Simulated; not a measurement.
Reaction (substitution at a C–C bond): `C[CH]([AlH2])CN` + `CBS` → `CBSCN` + `C[CH2][AlH2]`

Computed with an electronic-structure code on PBE0-D4/def2-TZVP structures; ΔE is electronic, products minus reactants. CCSD(T)/CBS is the MP2 limit (def2-TZVPP, def2-QZVPP) plus CCSD(T) − MP2 in def2-TZVPP, frozen cores. DFT in def2-TZVPP. Each species was taken in one conformer, which may not be the lowest.

| level | ΔE (kcal/mol) |
| --- | --- |
| r2SCAN-D4 | -4.0 |
| ωB97X-V | -2.3 |
| r2SCAN | -4.1 |
| PBE0 | -3.7 |
| MP2/def2-TZVPP | -1.9 |
| CCSD(T)/def2-TZVPP | -1.6 |
| SCS-MP2/def2-QZVPP | -2.1 |
| MP2/CBS(def2) | -2.4 |

Q: What does CCSD(T)/CBS give? (Estimate.)

A: The calculation gave: -2.0 kcal/mol. The listed levels differ from it by -2.0, -0.3, -2.1, -1.7, 0.1, 0.4, -0.1, -0.4 kcal/mol.

Largest T1 diagnostic among the species: 0.013.

From PBE to PBE0 (25 % exact exchange), in def2-TZVPP and without D4, ΔE moves by +1.1 kcal/mol.

CCSD(T)/CBS has its own doubt, a few kJ/mol and more with outer-core shells, so smaller differences from it don't rank the levels.

Wall-clock times of runs on species here (8 to 15 atoms): PBE0-D4/def2-TZVPP single point (4 runs), 1.5 to 3.9 s each; CCSD(T)/def2-TZVPP single point (4 runs), 18 s to 14 min each. They ran on 2 to 4 threads of Arm Neoverse V1 or Arm Neoverse V2 (where recorded). Some hosts were shared with other jobs. The program was a development build.
